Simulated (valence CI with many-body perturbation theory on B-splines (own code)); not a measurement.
**Energy levels of Db91+**

Method: configuration interaction combined with many-body perturbation theory (CI+MBPT): four valence electrons over a frozen Dirac-Fock core [Ne], radial functions for each j: 11 s, 11 p, 10 d, 8 f, 5 g, 2 h, with the one-electron correlation potential Σ1 (screened to all orders), the two-electron term Σ2, the three-electron term Σ3, Breit, model QED; selected single and double excitations, second order for the rest, scaled by the run's own slope (own B-spline code, finite nucleus).

No measured spectrum was set against this ion. As an estimate, large intervals hold to a few tenths of a per cent, small ones and those within an open d or f shell to about a per cent. Among the levels kept, up to 690 cm⁻¹ of a level comes from second order outside the variational space, and about a tenth of that is noise between levels of different J, which matters for small intervals.

Levels 1 to 45 of 175, with energies above the lowest level, (3s^2 3p1/2^2) J=0. "Leading %" is the weight of the configuration and term that name the level; weights of strongly mixed levels are sums over their largest components and can fall short. In the jj column 3d3/2^4 stands for four electrons in 3d with j = 3/2. Lifetimes count E1, E2, E3, M1 and M2 decay at the calculated energies, and are blank where another channel may lead or the interval is too uncertain; long ones can be off by a factor of two.

| No. | Configuration | Term | J | E (eV) | Leading % | Lifetime | g | Leading jj |
| --- | --- | --- | --- | --- | --- | --- | --- | --- |
| 1 | 3s2.3p2 | 3P | 0 | 0.0 | 67 |  |  | 3s^2 3p1/2^2 (100 %) |
| 2 | 3s2.3p2 | 3P | 1 | 2072.5 | 100 | 20.4 ps | 1.475 | 3s^2 3p1/2 3p3/2 (100 %) |
| 3 | 3s2.3p2 | 1D | 2 | 2085.0 | 66 | 208 ps | 1.136 | 3s^2 3p1/2 3p3/2 (100 %) |
| 4 | 3s.3p3 | 3P° | 2 | 2379.3 | 48 | 13.1 ps | 1.457 | 3s 3p1/2^2 3p3/2 (96 %) |
| 5 | 3s.3p3 | 1P° | 1 | 2411.5 | 22 | 99.3 fs | 1.021 | 3s 3p1/2^2 3p3/2 (68 %) |
| 6 | 3s2.3p.3d | 3F° | 2 | 2416.0 | 73 | 33.1 ps | 0.753 | 3s^2 3p1/2 3d3/2 (97 %) |
| 7 | 3s2.3p.3d | 3D° | 1 | 2502.0 | 34 | 6.48 fs | 0.912 | 3s^2 3p1/2 3d3/2 (68 %) |
| 8 | 3s.3p2.3d | 3D | 1 | 2731.0 | 48 | 7.04 ps | 0.460 | 3s 3p1/2^2 3d3/2 (100 %) |
| 9 | 3s.3p2.3d | 3D | 2 | 2743.7 | 30 | 6.60 ps | 1.080 | 3s 3p1/2^2 3d3/2 (100 %) |
| 10 | 3s2.3p.3d | 3P° | 2 | 2854.3 | 48 | 436 fs | 1.265 | 3s^2 3p1/2 3d5/2 (99 %) |
| 11 | 3s2.3p.3d | 3F° | 3 | 2858.6 | 46 | 527 fs | 1.082 | 3s^2 3p1/2 3d5/2 (100 %) |
| 12 | 3s.3p2.3d | 3D | 3 | 3162.2 | 39 | 514 fs | 1.310 | 3s 3p1/2^2 3d5/2 (100 %) |
| 13 | 3s.3p2.3d | 3D | 2 | 3185.9 | 26 | 484 fs | 1.031 | 3s 3p1/2^2 3d5/2 (100 %) |
| 14 | 3s2.3p2 | 3P | 2 | 4172.3 | 66 | 4.97 ps | 1.302 | 3s^2 3p3/2^2 (99 %) |
| 15 | 3s2.3p2 | 1S | 0 | 4204.0 | 66 | 6.19 ps |  | 3s^2 3p3/2^2 (99 %) |
| 16 | 3s.3p3 | 3D° | 2 | 4432.0 | 50 | 71.8 fs | 1.493 | 3s 3p1/2 3p3/2^2 (93 %) |
| 17 | 3s.3p3 | 3D° | 3 | 4463.4 | 94 | 105 fs | 1.290 | 3s 3p1/2 3p3/2^2 (94 %) |
| 18 | 3s.3p3 | 3P° | 0 | 4474.0 | 76 | 77.1 fs |  | 3s 3p1/2 3p3/2^2 (76 %) |
| 19 | 3s.3p3 | 1D° | 2 | 4492.5 | 44 | 35.4 fs | 1.105 | 3s 3p1/2 3p3/2^2 (57 %) |
| 20 | 3s.3p3 | 3P° | 1 | 4498.2 | 22 | 54.7 fs | 1.216 | 3s 3p1/2 3p3/2^2 (65 %) |
| 21 | 3s.3p3 | 3P° | 1 | 4524.0 | 36 | 10.1 fs | 1.304 | 3s 3p1/2 3p3/2^2 (99 %) |
| 22 | 3s2.3p.3d | 3F° | 3 | 4550.2 | 49 | 15.3 fs | 1.053 | 3s^2 3p3/2 3d3/2 (95 %) |
| 23 | 3s2.3p.3d | 3P° | 0 | 4570.3 | 76 | 9.27 fs |  | 3s^2 3p3/2 3d3/2 (76 %) |
| 24 | 3s2.3p.3d | 3P° | 1 | 4570.9 | 35 | 7.02 fs | 1.130 | 3s^2 3p3/2 3d3/2 (65 %) |
| 25 | 3s.3p3 | 1D° | 2 | 4574.3 | 33 | 5.85 fs | 1.039 | 3s^2 3p3/2 3d3/2 (51 %) |
| 26 | 3s.3p2.3d | 5F | 2 | 4759.1 | 36 | 402 fs | 1.068 | 3s 3p1/2 3p3/2 3d3/2 (89 %) |
| 27 | 3s.3p2.3d | 5D | 0 | 4766.5 | 77 | 1.96 ps |  | 3s 3p1/2 3p3/2 3d3/2 (97 %) |
| 28 | 3s.3p2.3d | 5D | 1 | 4769.5 | 47 | 507 fs | 1.075 | 3s 3p1/2 3p3/2 3d3/2 (100 %) |
| 29 | 3s.3p2.3d | 5F | 3 | 4778.7 | 39 | 438 fs | 1.092 | 3s 3p1/2 3p3/2 3d3/2 (100 %) |
| 30 | 3s.3p2.3d | 3G | 4 | 4806.2 | 33 | 4.66 ps | 1.112 | 3s 3p1/2 3p3/2 3d3/2 (99 %) |
| 31 | 3p4 | 3P | 2 | 4809.4 | 32 | 50.8 fs | 1.250 | 3s 3p1/2 3p3/2 3d3/2 (50 %) |
| 32 | 3s.3p2.3d | 3F | 2 | 4824.6 | 48 | 32.8 fs | 0.898 | 3s 3p1/2 3p3/2 3d3/2 (82 %) |
| 33 | 3p4 | 1S | 0 | 4834.7 | 35 | 44.8 fs |  | 3p1/2^2 3p3/2^2 (53 %) |
| 34 | 3s.3p2.3d | 1F | 3 | 4841.7 | 25 | 13.4 fs | 1.093 | 3s 3p1/2 3p3/2 3d3/2 (100 %) |
| 35 | 3s.3p2.3d | 3P | 1 | 4850.4 | 22 | 12.6 fs | 1.290 | 3s 3p1/2 3p3/2 3d3/2 (100 %) |
| 36 | 3s.3p2.3d | 3G | 3 | 4853.3 | 28 | 12.8 fs | 1.051 | 3s 3p1/2 3p3/2 3d3/2 (100 %) |
| 37 | 3s.3p2.3d | 3D | 1 | 4855.3 | 42 | 12.0 fs | 1.078 | 3s 3p1/2 3p3/2 3d3/2 (100 %) |
| 38 | 3s.3p2.3d | 3D | 2 | 4863.7 | 16 | 8.54 fs | 1.219 | 3s 3p1/2 3p3/2 3d3/2 (80 %) |
| 39 | 3s2.3d2 | 3F | 2 | 4894.9 | 22 | 6.45 fs | 0.980 | 3s 3p1/2 3p3/2 3d3/2 (48 %) |
| 40 | 3s.3p2.3d | 3D | 1 | 4903.0 | 35 | 6.24 fs | 0.994 | 3s 3p1/2 3p3/2 3d3/2 (99 %) |
| 41 | 3s2.3d2 | 3P | 0 | 4908.6 | 25 | 7.93 fs |  | 3s^2 3d3/2^2 (39 %) |
| 42 | 3s2.3p.3d | 3F° | 4 | 4918.5 | 99 | 12.6 ps | 1.222 | 3s^2 3p3/2 3d5/2 (99 %) |
| 43 | 3s2.3p.3d | 1D° | 2 | 4935.8 | 45 | 591 fs | 1.192 | 3s^2 3p3/2 3d5/2 (99 %) |
| 44 | 3s2.3d2 | 3F | 2 | 4955.9 | 32 | 4.30 fs | 0.892 | 3s 3p1/2 3p3/2 3d3/2 (48 %) |
| 45 | 3s2.3p.3d | 3D° | 3 | 4964.4 | 68 | 261 fs | 1.203 | 3s^2 3p3/2 3d5/2 (98 %) |

The ionisation energy to 3s2.3p 2P°_1/2 of the next ion comes out as 16167 eV (NIST: 16200 ± 300 eV (theoretical)). All 175 levels together are meant to be complete up to 7613.3 eV.

Run time: the calculation behind this took 2.1 min of wall time on one thread of Arm Neoverse V1. The host was shared, so the time is rough.
